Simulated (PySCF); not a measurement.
C5H13N2, charge -1, singlet, at a GFN2-xTB geometry (a state made from the parent by changing its charge) (in this run its highest filled SCF level lies above zero, so its values depend strongly on the basis, on diffuse functions most of all); DF-PBE0/6-31G* in PySCF.

Input for PySCF:
```python
from pyscf import gto, scf, dft

mol = gto.M(
    atom='''
C     3.25888376    0.08130058   -0.52229184
N     2.06983320   -0.63771778   -0.39973296
C     0.99562116    0.23637008   -0.18119500
C    -0.29314507   -0.57105257   -0.01880496
N    -1.52944975    0.20942429   -0.05357704
C    -1.63585778    1.10804978    1.07131226
C    -2.68261696   -0.65752565   -0.11457957
H     3.28669800    0.83599633   -1.38407153
H     3.53353634    0.72516809    0.38664405
H     4.10097968   -0.60531566   -0.68305519
H     1.13677922    0.90442298    0.74222529
H     0.81921451    0.99224768   -1.02319503
H    -0.32221841   -1.27401665   -0.85369396
H    -0.22702747   -1.16152384    0.91193620
H    -2.53251886    1.72494191    0.96123670
H    -0.76124399    1.75331092    1.08711069
H    -1.69442622    0.57613399    2.03970965
H    -2.78136023   -1.31174396    0.77297929
H    -2.60817107   -1.29185739   -0.99745395
H    -3.59023608   -0.05256336   -0.19384765
''',
    basis='6-31g*',
    charge=-1,
    verbose=4,
)

mf = dft.RKS(mol)
mf.xc = 'pbe0'
mf = mf.density_fit(auxbasis='def2-universal-jkfit')
mf.kernel()
```

The log (banner, timings and long lists left out):

```
PySCF version 2.14.0

[INPUT] verbose = 4
[INPUT] num. atoms = 20
[INPUT] num. electrons = 58
[INPUT] charge = -1
[INPUT] spin (= nelec alpha-beta = 2S) = 0
[INPUT] symmetry False subgroup None
[INPUT] Mole.unit = angstrom
[INPUT] Symbol           X                Y                Z      unit          X                Y                Z       unit  Magmom
[INPUT]  1 C      3.258883760000   0.081300580000  -0.522291840000 AA    6.158397778193   0.153635829968  -0.986988534695 Bohr   0.0
[INPUT]  2 N      2.069833200000  -0.637717780000  -0.399732960000 AA    3.911417871532  -1.205111948966  -0.755385817362 Bohr   0.0
[INPUT]  3 C      0.995621160000   0.236370080000  -0.181195000000 AA    1.881451316222   0.446674715242  -0.342408925141 Bohr   0.0
[INPUT]  4 C     -0.293145070000  -0.571052570000  -0.018804960000 AA   -0.553963897066  -1.079132960029  -0.035536224183 Bohr   0.0
[INPUT]  5 N     -1.529449750000   0.209424290000  -0.053577040000 AA   -2.890241148785   0.395754551931  -0.101245932165 Bohr   0.0
[INPUT]  6 C     -1.635857780000   1.108049780000   1.071312260000 AA   -3.091323182939   2.093910616585   2.024486765289 Bohr   0.0
[INPUT]  7 C     -2.682616960000  -0.657525650000  -0.114579570000 AA   -5.069411351513  -1.242543398377  -0.216524006770 Bohr   0.0
[INPUT]  8 H      3.286698000000   0.835996330000  -1.384071530000 AA    6.210959074156   1.579804104842  -2.615516128508 Bohr   0.0
[INPUT]  9 H      3.533536340000   0.725168090000   0.386644050000 AA    6.677415933798   1.370369084374   0.730651362193 Bohr   0.0
[INPUT] 10 H      4.100979680000  -0.605315660000  -0.683055190000 AA    7.749728437606  -1.143880816310  -1.290787237063 Bohr   0.0
[INPUT] 11 H      1.136779220000   0.904422980000   0.742225290000 AA    2.148201389897   1.709111732963   1.402602520826 Bohr   0.0
[INPUT] 12 H      0.819214510000   0.992247680000  -1.023195030000 AA    1.548091061170   1.875076362935  -1.933558378716 Bohr   0.0
[INPUT] 13 H     -0.322218410000  -1.274016650000  -0.853693960000 AA   -0.608904547193  -2.407542546636  -1.613247778595 Bohr   0.0
[INPUT] 14 H     -0.227027470000  -1.161523840000   0.911936200000 AA   -0.429019741053  -2.194961944753   1.723309661077 Bohr   0.0
[INPUT] 15 H     -2.532518860000   1.724941910000   0.961236700000 AA   -4.785767050696   3.259667790684   1.816474103881 Bohr   0.0
[INPUT] 16 H     -0.761243990000   1.753310920000   1.087110690000 AA   -1.438542655071   3.313277450009   2.054341471187 Bohr   0.0
[INPUT] 17 H     -1.694426220000   0.576133990000   2.039709650000 AA   -3.202001494082   1.088735452153   3.854492612132 Bohr   0.0
[INPUT] 18 H     -2.781360230000  -1.311743960000   0.772979290000 AA   -5.256009088457  -2.478836829952   1.460719158061 Bohr   0.0
[INPUT] 19 H     -2.608171070000  -1.291857390000  -0.997453950000 AA   -4.928729008314  -2.441256659095  -1.884914787366 Bohr   0.0
[INPUT] 20 H     -3.590236080000  -0.052563360000  -0.193847650000 AA   -6.784562913732  -0.099330354587  -0.366318968391 Bohr   0.0

nuclear repulsion = 318.697641417549
number of shells = 68
number of NR pGTOs = 241
number of NR cGTOs = 124
basis = 6-31g*
ecp = {}

******** <class 'pyscf.df.df_jk.DFRKS'> ********
method = DFRKS
initial guess = minao
damping factor = 0
level_shift factor = 0
DIIS = <class 'pyscf.scf.diis.CDIIS'>
diis_start_cycle = 1
diis_space = 8
diis_damp = 0
SCF conv_tol = 1e-09
SCF conv_tol_grad = None
SCF max_cycles = 50
direct_scf = False
XC library pyscf.dft.libxc version 7.1.2
    S. Lehtola, C. Steigemann, M. J. T. Oliveira, and M. A. L. Marques,  SoftwareX 7, 1–5 (2018)
XC functionals = pbe0
    C. Adamo and V. Barone,  J. Chem. Phys. 110, 6158 (1999)
    M. Ernzerhof and G. E. Scuseria,  J. Chem. Phys. 110, 5029 (1999)
radial grids:
    Treutler-Ahlrichs [JCP 102, 346 (1995); DOI:10.1063/1.469408] (M4) radial grids

becke partition: Becke, JCP 88, 2547 (1988); DOI:10.1063/1.454033
pruning grids: <function nwchem_prune>
grids dens level: 3
symmetrized grids: False
atomic radii adjust function: <function treutler_atomic_radii_adjust>
small_rho_cutoff = 0
Set gradient conv threshold to 3.16228e-05
Initial guess from minao.
tot grids = 225904
******** <class 'pyscf.df.df.DF'> ********
auxbasis = def2-universal-jkfit
init E= -307.904939762322
  HOMO = -0.220402928578113  LUMO = 0.0373502019400029  gap/eV = 7.01382
cycle= 1 E= -307.249961724999  delta_E= 0.655  |g|= 0.714  |ddm|= 3.91
  HOMO = 0.237215175089852  LUMO = 0.24968832089176  gap/eV = 0.33941
cycle= 2 E= -306.007392418946  delta_E= 1.24  |g|= 1.87  |ddm|= 15.2
  HOMO = 0.0384362523185899  LUMO = 0.259811082618702  gap/eV = 6.02392
cycle= 3 E= -307.368711364058  delta_E= -1.36  |g|= 0.32  |ddm|=   15
  HOMO = 0.0638724528826407  LUMO = 0.226405553131526  gap/eV = 4.42275
cycle= 4 E= -307.395054072316  delta_E= -0.0263  |g|= 0.104  |ddm|= 0.537
  HOMO = 0.073717622431015  LUMO = 0.223909365746208  gap/eV = 4.08693
cycle= 5 E= -307.397879316352  delta_E= -0.00283  |g|= 0.0421  |ddm|= 0.208
  HOMO = 0.0735379829801563  LUMO = 0.22598219716734  gap/eV = 4.14822
cycle= 6 E= -307.398209864533  delta_E= -0.000331  |g|= 0.0167  |ddm|= 0.0622
  HOMO = 0.0726587253040916  LUMO = 0.226602043099059  gap/eV = 4.18901
cycle= 7 E= -307.39826802405  delta_E= -5.82e-05  |g|= 0.00147  |ddm|= 0.0159
  HOMO = 0.0725434003238745  LUMO = 0.226745395483638  gap/eV = 4.19605
cycle= 8 E= -307.398268562358  delta_E= -5.38e-07  |g|= 0.000363  |ddm|= 0.00318
  HOMO = 0.0725154326911031  LUMO = 0.226748780184741  gap/eV = 4.19690
cycle= 9 E= -307.39826859509  delta_E= -3.27e-08  |g|= 0.000155  |ddm|= 0.000909
  HOMO = 0.0725167162351612  LUMO = 0.226741776127355  gap/eV = 4.19668
cycle= 10 E= -307.398268600491  delta_E= -5.4e-09  |g|= 4.23e-05  |ddm|= 0.00022
  HOMO = 0.0725108998118236  LUMO = 0.226746234019191  gap/eV = 4.19696
cycle= 11 E= -307.398268601077  delta_E= -5.86e-10  |g|= 7.53e-06  |ddm|= 0.000135
  HOMO = 0.0725117756823059  LUMO = 0.226746637611486  gap/eV = 4.19694
Extra cycle  E= -307.398268601082  delta_E= -4.66e-12  |g|= 7.62e-06  |ddm|= 3.32e-05
converged SCF energy = -307.398268601082
```
